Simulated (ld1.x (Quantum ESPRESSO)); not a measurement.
**einsteinium ultrasoft: all-electron and pseudo phase curves**

```json
{
 "Element": "einsteinium",
 "Generator": "ld1.x (Quantum ESPRESSO) 7.5",
 "Type": "ultrasoft",
 "Functional": "PBEsol",
 "Relativity": "fully relativistic",
 "Frozen core": "[Xe] 4f14 5d10 6s2",
 "Valence charge": "19",
 "Reference configuration": "5f11 6p6 6d0 7s1.5 7p0.5",
 "Partial waves": "7s (bound): rcut 3.30, rcutus 3.55 bohr; 7s channel at 2.25 Ry: rcut 3.30, rcutus 3.55 bohr; 6p (bound): rcut 2.45, rcutus 2.95 bohr; 7p (bound): rcut 2.45, rcutus 2.95 bohr; 6d (bound, empty): rcut 2.15, rcutus 2.65 bohr; 6d channel at 0.3 Ry: rcut 2.15, rcutus 2.65 bohr; 5f (bound): rcut 0.75, rcutus 0.95 bohr; 5f channel at -0.1 Ry: rcut 0.75, rcutus 0.95 bohr",
 "Local potential": "all-electron potential smoothed inside 1.70 bohr (lloc = -1)",
 "Core correction": "none",
 "Augmentation charge": "PSQ, inside the norm-conserving radii"
}
```

Open shells are filled in proportion to 2j + 1 (rel_dist='average').

The phase is arctan(r·u′/u) with u = r·R(r), unwrapped; energies in Ry, scanned from -4 to 5 Ry. A pole is an energy at which the radial function vanishes at the test radius. The pseudo phase is shifted by a multiple of π to meet the all-electron one at the reference energy, and phase errors are pseudo minus all-electron; the curves can meet again beyond the range given. Levels narrower than the energy grid can be missing from the lists of poles.

```json
{"channel": "s", "radius (bohr)": "3.85", "reference energy (Ry)": "-0.34", "poles, all-electron": "0.43, 4.56", "poles, pseudo": "0.43, 3.46", "unbroken range about the reference energy with phases within 0.05 rad": "below 3.3", "phase error 1 Ry above the reference energy (rad)": "-0.001"}
{"channel": "p1/2", "radius (bohr)": "3.85", "reference energy (Ry)": "-0.13", "poles, all-electron": "-2.67, 1.11", "poles, pseudo": "-2.67, 1.06, 3.62", "unbroken range about the reference energy with phases within 0.05 rad": "below 1.8", "phase error 1 Ry above the reference energy (rad)": "-0.007"}
{"channel": "p3/2", "radius (bohr)": "3.85", "reference energy (Ry)": "-0.08", "poles, all-electron": "-1.62, 1.68", "poles, pseudo": "-1.87, -1.62, 1.22, 4.48", "unbroken range about the reference energy with phases within 0.05 rad": "-1.7 to 0.3", "phase error 1 Ry above the reference energy (rad)": "-0.072"}
{"channel": "d3/2", "radius (bohr)": "3.85", "reference energy (Ry)": "-0.12", "poles, all-electron": "0.21, 3.20", "poles, pseudo": "0.21, 3.12", "unbroken range about the reference energy with phases within 0.05 rad": "below 4.1", "phase error 1 Ry above the reference energy (rad)": "-0.000"}
{"channel": "d5/2", "radius (bohr)": "3.85", "reference energy (Ry)": "-0.08", "poles, all-electron": "0.31, 3.36", "poles, pseudo": "0.31, 3.27", "unbroken range about the reference energy with phases within 0.05 rad": "below 4.2", "phase error 1 Ry above the reference energy (rad)": "-0.000"}
{"channel": "f5/2", "radius (bohr)": "3.85", "reference energy (Ry)": "-0.47", "poles, all-electron": "-0.46, 2.17", "poles, pseudo": "-0.46, 2.17", "unbroken range about the reference energy with phases within 0.05 rad": "the whole range", "phase error 1 Ry above the reference energy (rad)": "+0.000"}
{"channel": "f7/2", "radius (bohr)": "3.85", "reference energy (Ry)": "-0.34", "poles, all-electron": "-0.32, 2.21", "poles, pseudo": "-0.32, 2.21", "unbroken range about the reference energy with phases within 0.05 rad": "the whole range", "phase error 1 Ry above the reference energy (rad)": "+0.000"}
```

The ghost test of this file was not conclusive. Its overlap operator is not positive definite in a basis up to 400 Ry (lowest eigenvalue s -0.12, p3/2 -0.35), so the file is unfit for use: the generalised eigenproblem breaks down once the basis is large enough, and its test numbers describe a broken file.

Phases in the s channel:

```tsv
E (Ry)	all-electron	pseudo
-4.00	1.432	1.431
-3.76	1.426	1.426
-3.52	1.420	1.420
-3.28	1.413	1.413
-3.04	1.406	1.405
-2.80	1.397	1.397
-2.56	1.386	1.386
-2.32	1.373	1.373
-2.08	1.358	1.357
-1.84	1.337	1.337
-1.60	1.310	1.310
-1.36	1.270	1.270
-1.12	1.207	1.206
-0.88	1.086	1.086
-0.64	0.773	0.773
-0.40	-0.300	-0.300
-0.16	-1.172	-1.172
0.08	-1.424	-1.425
0.32	-1.535	-1.536
0.56	-1.603	-1.604
0.80	-1.657	-1.658
1.04	-1.708	-1.709
1.28	-1.766	-1.768
1.52	-1.846	-1.848
1.76	-1.982	-1.984
2.00	-2.287	-2.289
2.24	-3.137	-3.137
2.48	-4.021	-4.025
2.72	-4.341	-4.350
2.96	-4.477	-4.492
3.20	-4.552	-4.582
3.44	-4.599	-4.697
3.68	-4.634	-7.591
3.92	-4.660	-7.738
4.16	-4.682	-7.778
4.40	-4.701	-7.803
4.64	-4.718	-7.821
4.88	-4.734	-7.836
```

Cost: the run behind this needed 4.7 s of wall time on one thread (processor not recorded).
